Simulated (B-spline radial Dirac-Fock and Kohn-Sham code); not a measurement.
Radiative decay of the 3p3/2 hole in Ra⁴⁺

System: radium as Ra⁴⁺, [Xe] 4f14 5d10 6s2 6p4.

Model: independent-particle rates on relativistic LDA orbitals of the hole state (multipoles up to L = 3, Coulomb Auger matrix elements, transition energies from Dirac-Fock). Program: a radial finite-basis atomic code.

```tsv
line	multipole	energy (eV)	width (meV)	share (%)
M3-M4	E1	541.2	0.147	0.140
M3-M5	E1	683.9	2.84	2.69
M3-N1	E1	2576.5	15.9	15.1
M3-N2	E2	2727.6	0.0506	0.0480
M3-N3	E2	2906.9	0.0425	0.0403
M3-N4	E1	3150.4	7.84	7.44
Mγ (M3-N5)	E1	3183.7	59.6	56.5
M3-N6	E2	3504.8	0.128	0.121
M3-N7	E2	3512.8	0.758	0.719
M3-O1	E1	3535.0	3.87	3.67
M3-O4	E1	3720.4	1.54	1.46
M3-O5	E1	3726.0	11.9	11.3
M3-P1	E1	3762.7	0.816	0.774
```

The listed lines hold 100.0 % of the radiative rate. The radiative width is 0.105 eV in the length form and 0.105 eV in the velocity form; the two differ because the transition energies are not eigenvalue differences of the potential that gave the orbitals.

Values without a named source are computed, but for edge energies of neutral atoms, which are taken from tables.
